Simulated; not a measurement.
Values are calculated unless marked as measured or tabulated.
Ds I, 110 electrons, occupied as [Rn] 5f14 6d9 7s1 (a chosen configuration; the ground configuration is not known). Code: a radial shooting solver on a logarithmic mesh with Libxc functionals. Model: Dirac Kohn-Sham, AM05, spin-unpolarised, spherical densities, point nucleus; open shells fill j = l - 1/2 first. Some entries of the table are withheld. Estimate them.

orbital,occ.,eigenvalue (eV),r(max) (bohr),<r^2> (bohr^2)
1s1/2,2,-183363.7,0.005469,0.0001482
2s1/2,2,-36927.84,0.03566,0.002118
2p1/2,2,-35745.35,0.02364,0.001385
2p3/2,4,-25924.08,0.03535,0.002538
3s1/2,2,-9828.039,0.1026,0.01400
3p1/2,2,-9304.752,0.09377,0.01232
3p3/2,4,-6938.900,0.1165,0.01832
3d3/2,4,-6198.186,0.08818,(1)
3d5/2,6,-5786.725,0.09377,(2)
4s1/2,2,-2769.314,0.2274,0.06314
4p1/2,2,-2525.000,0.2223,0.06169
4p3/2,4,-1855.892,0.2642,0.08613
4d3/2,4,-1498.080,0.2502,0.08201
4d5/2,6,-1388.561,0.2611,0.08899
4f5/2,6,-917.9872,0.2138,0.07676
4f7/2,8,-886.0137,0.2184,0.07984
5s1/2,2,-699.5049,0.4543,(3)
5p1/2,2,-593.5983,0.4602,0.2575
5p3/2,4,-404.4148,0.5399,0.3575
5d3/2,4,-256.6693,0.5598,0.4079
5d5/2,6,-229.7960,0.5827,0.4443
6s1/2,2,-118.3201,0.9105,1.058
6p1/2,2,(4),0.9631,1.237
5f5/2,6,-57.5297,0.6353,0.6498
5f7/2,8,-52.1701,0.6484,0.6837
6p3/2,4,(5),1.165,1.898
7s1/2,1,-8.1035,2.215,7.890
6d3/2,4,-7.1888,1.444,3.993
6d5/2,5,-4.7741,1.545,4.947
7p1/2,0,-2.2327,2.779,15.71

Answer. 
(1) 3d3/2 <r^2> (bohr^2): 0.01343
(2) 3d5/2 <r^2> (bohr^2): 0.01495
(3) 5s1/2 <r^2> (bohr^2): 0.2461
(4) 6p1/2 eigenvalue (eV): -82.0006
(5) 6p3/2 eigenvalue (eV): -45.1439

The run behind this took 0.3 s (wall time) on one thread (processor not recorded).
